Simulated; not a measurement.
Reactions of B₂H₆Si (`B[SiH2]B`).

Program: an electronic-structure code. Geometries: PBE0-D4/def2-TZVP. ΔE: electronic, gas phase. CBS: MP2 limit from def2 TZ/QZ plus the TZ coupled-cluster correction, frozen cores. This one scheme is used for every species. Elements past krypton have def2 core potentials. For Ge, In outer-core shells are correlated without core-valence functions, which leaves a few kJ/mol of doubt a bond. Scalar relativity is left out up to krypton. One conformer a species, not always the lowest.

Task: Order these by ΔE at CCSD(T)/CBS, lowest first. (Estimate.)
A. `B[SiH2]B` + `[CH3][Ge]([OH])([F])[Cl]` → `B[SiH2]BO` + `[CH3][GeH]([F])[Cl]`
B. `B[SiH2]B` + `CB([SiH3])S` → `BB([SiH3])S` + `B[SiH2]C`
C. `B[SiH2]B` + `[SiH3]C1C=N1` → `BC1C=N1` + `B[SiH2][SiH3]`
D. `B[SiH2]B` + `[CH3][InH2]` → `B[SiH2][CH2][InH2]` + BH₃
E. `B[SiH2]B` + CH₃NH₂ → `B[SiH2]CN` + BH₃
F. `B[SiH2]B` + `C#CN[SiH3]` → `B[SiH2]N[SiH3]` + `BC#C`

Result: F (-175.5 kJ/mol), A (-89.5 kJ/mol), C (-58.8 kJ/mol), D (-24.9 kJ/mol), B (-7.4 kJ/mol), E (+7.2 kJ/mol).

Largest T1 diagnostic: 0.016, for `B[SiH2]BO`.

Wall times of runs on species here: PBE0-D4/def2-TZVP vibrational analysis (16 runs), 3.5 s to 3.7 min each. They ran on 2 to 4 threads of various AMD EPYC, Arm Neoverse and Intel Xeon processors (where recorded), plus one NVIDIA H100 GPU for one of the runs. Some shared hosts and GPUs; development build.
